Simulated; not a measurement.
Po+, 83 electrons, occupied as [Hg] 6p3. Calculated with a radial shooting solver on a logarithmic mesh with Libxc functionals: non-relativistic Kohn-Sham, PBE, spin-polarised, spherical densities, point nucleus; open shells are filled with parallel spins first (spin-orbit coupling, left out, can overturn this in heavy ions); relativity is left out, which matters for an element this heavy.

Unscreened Slater integrals over Kohn-Sham orbitals (eV). They are taken over the spin-up orbitals.

| integral | value |
|---|---|
| F0(6p,6p) | 9.2010 |
| F2(6p,6p) | 5.0354 |
| F0(6p,6s) | 9.8877 |
| G1(6p,6s) | 6.6456 |
| F0(6p,5d) | 11.387 |
| F2(6p,5d) | 3.3544 |
| G1(6p,5d) | 1.0437 |
| G3(6p,5d) | 0.95209 |
| F0(6p,5p) | 11.598 |
| F2(6p,5p) | 2.7451 |
| G0(6p,5p) | 0.45225 |
| G2(6p,5p) | 0.61540 |
| F0(6s,6s) | 10.812 |
| F0(6s,5d) | 13.077 |
| G2(6s,5d) | 1.7285 |
| F0(6s,5p) | 13.394 |
| G1(6s,5p) | 0.85535 |
| F0(5d,5d) | 21.197 |
| F2(5d,5d) | 11.163 |
| F4(5d,5d) | 7.5064 |
| F0(5d,5p) | 23.012 |
| F2(5d,5p) | 11.991 |
| G1(5d,5p) | 15.050 |
| G3(5d,5p) | 9.4172 |
| F0(5p,5p) | 25.447 |
| F2(5p,5p) | 13.771 |

Derived for the open shells (J is the average intra-shell exchange parameter used in DFT+U). 6p: J = F2/5 = 1.007 eV.

Timing: the calculation behind this took 0.34 s on one thread (processor not recorded).
